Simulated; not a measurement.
Md II, 100 electrons, occupied as [Rn] 5f13 7s1. Method: Dirac Kohn-Sham, PBEsol, spin-unpolarised, spherical densities, finite nucleus; open shells fill j = l - 1/2 first; Fermi nuclear charge, rms radius 5.89 fm (estimated from 0.836 A^(1/3) + 0.57 fm); computed with a radial shooting solver on a logarithmic mesh with Libxc functionals.

Unscreened Slater integrals over Kohn-Sham orbitals (eV). Large and small components are both included.

integral,value
"F0(7s1/2,7s1/2)",7.1304
"F0(7s1/2,5f7/2)",9.0427
"G3(7s1/2,5f7/2)",0.50740
"F0(7s1/2,5f5/2)",9.0722
"G3(7s1/2,5f5/2)",0.46171
"F0(7s1/2,6p3/2)",8.7042
"G1(7s1/2,6p3/2)",1.1793
"F0(5f7/2,5f7/2)",22.538
"F2(5f7/2,5f7/2)",10.962
"F4(5f7/2,5f7/2)",7.1042
"F6(5f7/2,5f7/2)",5.2001
"F0(5f7/2,5f5/2)",22.971
"F2(5f7/2,5f5/2)",11.198
"F4(5f7/2,5f5/2)",7.2665
"G2(5f7/2,5f5/2)",11.178
"G4(5f7/2,5f5/2)",7.2559
"G6(5f7/2,5f5/2)",5.3152
"F0(5f7/2,6p3/2)",16.922
"F2(5f7/2,6p3/2)",7.0449
"G2(5f7/2,6p3/2)",4.4231
"G4(5f7/2,6p3/2)",3.2503
"F0(5f5/2,5f5/2)",23.425
"F2(5f5/2,5f5/2)",11.459
"F4(5f5/2,5f5/2)",7.4484
"F0(5f5/2,6p3/2)",17.095
"F2(5f5/2,6p3/2)",6.9657
"G2(5f5/2,6p3/2)",4.1847
"G4(5f5/2,6p3/2)",3.1048
"F0(6p3/2,6p3/2)",14.716
"F2(6p3/2,6p3/2)",7.9884

The calculation behind this needed 0.15 s on one thread (processor not recorded).
